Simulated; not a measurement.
The numbers below are computed, except where a source is named.
Species: neutral helium. Configuration: [He]. Level of theory: scalar-relativistic Kohn-Sham, PBEsol, spin-unpolarised, spherical densities, point nucleus (a radial shooting solver on a logarithmic mesh with Libxc functionals).

Radial electron density D(r) = 4 pi r^2 rho(r):

| r (bohr) | D(r) (e/bohr) |
|---|---|
| 0.04047 | 0.06305 |
| 0.04384 | 0.07300 |
| 0.0475 | 0.08443 |
| 0.05145 | 0.09752 |
| 0.05574 | 0.1125 |
| 0.06038 | 0.1296 |
| 0.06541 | 0.1491 |
| 0.07085 | 0.1712 |
| 0.07676 | 0.1962 |
| 0.08315 | 0.2245 |
| 0.09007 | 0.2563 |
| 0.09758 | 0.2919 |
| 0.1057 | 0.3317 |
| 0.1145 | 0.3760 |
| 0.124 | 0.4249 |
| 0.1344 | 0.4788 |
| 0.1456 | 0.5377 |
| 0.1577 | 0.6017 |
| 0.1708 | 0.6707 |
| 0.1851 | 0.7447 |
| 0.2005 | 0.8231 |
| 0.2172 | 0.9055 |
| 0.2352 | 0.9911 |
| 0.2548 | 1.079 |
| 0.2761 | 1.168 |
| 0.2991 | 1.256 |
| 0.324 | 1.342 |
| 0.3509 | 1.423 |
| 0.3802 | 1.498 |
| 0.4118 | 1.564 |
| 0.4461 | 1.619 |
| 0.4833 | 1.660 |
| 0.5236 | 1.686 |
| 0.5672 | 1.695 |
| 0.6144 | 1.684 |
| 0.6656 | 1.655 |
| 0.721 | 1.605 |
| 0.781 | 1.537 |
| 0.8461 | 1.451 |
| 0.9166 | 1.349 |
| 0.9929 | 1.235 |
| 1.076 | 1.111 |
| 1.165 | 0.9818 |
| 1.262 | 0.8509 |
| 1.367 | 0.7223 |
| 1.481 | 0.5998 |
| 1.605 | 0.4866 |
| 1.738 | 0.3849 |
| 1.883 | 0.2965 |
| 2.04 | 0.2220 |
| 2.21 | 0.1613 |
| 2.394 | 0.1135 |
| 2.593 | 0.07710 |
| 2.809 | 0.05045 |
| 3.043 | 0.03169 |
| 3.297 | 0.01904 |
| 3.571 | 0.01090 |
| 3.869 | 0.005918 |

D(r) has 1 maximum, at r = 0.567 bohr.

Time and hardware: the calculation behind this took 0.02 s of wall time on one thread of Arm Neoverse V2. The host was shared with other jobs, which can slow a run.
